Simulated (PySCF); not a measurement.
Bonds (- single, = double, # triple, : aromatic): C1-As2 1.945 Å, As2-Ga3 2.590 Å. C1 carries H4, H5, H6; As2 carries H7, H8; Ga3 carries H9, H10, H11. Formal charges: As2 +1, Ga3 -1.

Geometry: PBE0-D3(BJ)/def2-SVP; GIAO absolute shieldings from PySCF 2.14, gas phase, non-relativistic, averaged over equivalent atoms.

At PBE0/pcSseg-1 (139 basis functions, 12 s wall time on 1 thread of an x86-64 server CPU, shared host):
| atoms | σ (ppm) |
| --- | --- |
| C1 | 184.4 |
| As2 | 1599.0 |
| Ga3 | 1599.6 |
| H7/H8 | 27.29 |
| H9/H10/H11 | 27.34 |
| H4/H5/H6 | 30.05 |

Problem. Estimate the result of repeating the calculation with B97-2/pcSseg-2.

Solution. 
```tsv
atoms	σ at B97-2/pcSseg-2	change
C1	182.7	-1.7
As2	1572.9	-26.1
Ga3	1597.0	-2.6
H7/H8	27.40	+0.11
H9/H10/H11	27.39	+0.05
H4/H5/H6	30.18	+0.13
```

The largest change is at As2 (arsenic bonded to C, Ga, 2 H). Cost: 274 basis functions, 31 s wall time on 1 thread of an x86-64 server CPU, shared host.

Relativistic effects, spin–orbit coupling among them, are left out; they matter for As, Ga and for the light atoms bonded to it.
